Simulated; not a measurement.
A set of 12 reactions (redistribution), with CCSD(T)/CBS values in kJ/mol:

```tsv
reaction	ΔE
`[NH2][SbH][OH]` + `C=NB(F)F` → `C=[N][SbH][OH]` + `NB(F)F`	-56.4
`[F][Sn][Cl]` + `CCB(Cl)Br` → `[F][Sn][Br]` + `CCB(Cl)Cl`	-20.0
`BNCO` + `C[O][Y]([CH3])[F]` → `CBNCO` + `[CH3][Y]([OH])[F]`	-99.8
`O[Si](O)(Cl)[SiH](Cl)Cl` + `O[Si@H](Cl)[Si@H](F)Cl` → `O[SiH](Cl)[SiH](Cl)Cl` + `O[Si](O)(Cl)[SiH](F)Cl`	-0.9
`C[Si](C)([SiH3])Cl` + `C[NH][SnH2][OH]` → `C[NH][SnH2][SiH3]` + `C[Si](C)(O)Cl`	-108.6
`B[SiH2]CCl` + `BN[SiH2]F` → `B[SiH2]N[SiH2]F` + `BCCl`	77.6
`CN(C)[Si]Br` + `[CH3][Cd][SH]` → `C[Si]Br` + `C[N](C)[Cd][SH]`	140.7
`[F][Al]1[CH2][GaH]1` + `C[SiH](Cl)CN` → `[Cl][Al]1[CH2][GaH]1` + `C[SiH](F)CN`	-16.2
`N#[C][SnH]([F])[F]` + `B[C](=C)[AlH2]` → `N#[C][SnH2][F]` + `B[C](=C)[AlH][F]`	-147.8
`C[Si](O)([AlH2])[AlH2]` + `CCBS` → `CC[BH][AlH2]` + `C[Si](O)([AlH2])S`	30.8
`[F][InH2]` + `CC(C)[NH][Ge]([Cl])([Cl])[Cl]` → `CC(C)[NH][InH][F]` + `[Cl][GeH]([Cl])[Cl]`	4.3
`N[SiH](Cl)[Si](N)(Cl)Cl` + `N[Si@H](F)O[Si@@H](N)O` → `N[Si@H](Cl)O[Si@@H](N)O` + `N[SiH](F)[Si](N)(Cl)Cl`	16.1
```

Isolated molecules relaxed with PBE0-D4/def2-TZVP; ΔE leaves out vibrations. CCSD(T)/CBS adds triple-zeta CCSD(T) − MP2 to the extrapolated MP2 energy (def2 sets, frozen cores). This one scheme is used for every species. Functionals use def2-TZVPP. def2 core potentials past Kr. For Br, Cd, Ga, Ge, In, Sb, Sn, Y outer-core shells are correlated without core-valence functions, which leaves a few kJ/mol of doubt a bond. Scalar relativity is left out up to krypton. One conformer a species, not always the lowest. Close contacts that the SMILES don't draw, and that count in the energies: Cl···B 2.22 Å in `B[SiH2]CCl`; S···Al 2.50 Å in `C[Si](O)([AlH2])S`.

(1) Give the mean, mean absolute and largest difference (level minus CCSD(T)/CBS, kJ/mol) for: PBE-D4, r2SCAN-D4, PBE0-D4, ωB97X-V, ωB97M-V, PBE, r2SCAN, PBE0, MP2/def2-TZVPP, SCS-MP2/def2-TZVPP, CCSD/def2-TZVPP, MP2/def2-QZVPP, SCS-MP2/def2-QZVPP, CCSD/CBS(def2). (Best estimate.)

The largest T1 diagnostic in the set is 0.016, for `[F][InH2]` (customary mark 0.02).

CCSD(T)/CBS is a level of theory with its own doubt, and the functionals carry their triple-zeta basis error, so these figures describe this set and don't rank the functionals.

Results:

(1) Computed: 
```csv
level,mean,mean absolute,largest
PBE-D4,3.4,4.3,14.4
r2SCAN-D4,0.0,2.0,6.9
PBE0-D4,1.4,2.3,10.2
ωB97X-V,0.6,3.3,10.5
ωB97M-V,-0.8,3.1,-11.1
PBE,3.0,4.5,15.4
r2SCAN,-0.2,1.9,4.2
PBE0,1.0,2.4,8.1
MP2/def2-TZVPP,0.3,3.6,8.5
SCS-MP2/def2-TZVPP,0.7,2.5,6.6
CCSD/def2-TZVPP,-0.5,3.4,8.6
MP2/def2-QZVPP,0.1,2.8,7.9
SCS-MP2/def2-QZVPP,0.4,1.2,3.8
CCSD/CBS(def2),-1.1,1.6,-6.2
```

Wall-clock times of runs on species here (3 to 16 atoms): PBE-D4/def2-TZVPP single point (48 runs), 0.9 to 13 s each on 2 to 5 threads, plus one NVIDIA H100 GPU for 11 of the runs; wB97X-V/def2-TZVPP single point (48 runs), 2 to 19 s each on 2 to 5 threads, plus one NVIDIA H100 GPU for 11 of the runs; MP2/def2-QZVPP single point (44 runs), 3.2 to 49 s each on 2 to 5 threads, plus one NVIDIA H100 GPU for 11 of the runs; PBE0-D4/def2-TZVP vibrational analysis (31 runs), 18 s to 6.7 min each on 2 to 5 threads, plus one NVIDIA H100 GPU for one of the runs. They ran on various AMD EPYC, Arm Neoverse and Intel Xeon processors (where recorded). Some hosts and some GPUs were shared, and the program was a development build.
